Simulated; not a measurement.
Computed with an electronic-structure code on PBE0-D4/def2-TZVP structures; ΔE is electronic, products minus reactants. CCSD(T)/CBS is the MP2 limit (def2-TZVPP, def2-QZVPP) plus CCSD(T) − MP2 in def2-TZVPP, frozen cores. Functionals use def2-TZVPP. Elements past krypton have def2 core potentials. For In, Se outer-core shells are correlated without core-valence functions, which leaves a few kJ/mol of doubt a bond. Scalar relativity is left out up to krypton. Each species was taken in one conformer, which may not be the lowest.

Consider the redistribution: `CC[Se][SiH3]` + `C=[CH][InH2]` → `C=C[Se]CC` + `[SiH3][InH2]`.

```
             level  ΔE (kJ/mol)  difference from CCSD(T)/CBS
         r2SCAN-D4         34.7                        -11.9
           PBE0-D4         33.2                        -13.4
           ωB97M-V         43.6                         -3.0
            B2PLYP         42.9                         -3.7
              PBE0         34.6                        -12.0
SCS-MP2/def2-TZVPP         48.6                          2.0
    MP2/def2-QZVPP         49.5                          2.9
SCS-MP2/def2-QZVPP         50.7                          4.1
      HF/CBS(def2)         58.8                         12.2
    CCSD/CBS(def2)         48.2                          1.6
       CCSD(T)/CBS         46.6                            0
```

Largest T1 diagnostic among the species: 0.014.

In def2-TZVPP, CCSD(T) changes the Hartree–Fock value by −15.6 kJ/mol (the triples alone add −1.6 kJ/mol) and MP2 changes it by −11.3 kJ/mol. From PBE to PBE0 (25 % exact exchange), in def2-TZVPP and without D4, ΔE moves by +6.3 kJ/mol.

CCSD(T)/CBS has its own doubt, a few kJ/mol and more with outer-core shells, so smaller differences from it don't rank the levels.

Wall-clock times of runs on species here (7 to 13 atoms): PBE0-D4/def2-TZVPP single point (4 runs), 1.1 to 3.6 s each on 2 to 4 threads, plus one NVIDIA H100 GPU for one of the runs; PBE0-D4/def2-TZVP vibrational analysis (3 runs), 37 s to 3.2 min each on 2 to 4 threads. They ran on various AMD EPYC and Arm Neoverse processors (where recorded). Some hosts and some GPUs were shared with other jobs. The program was a development build.
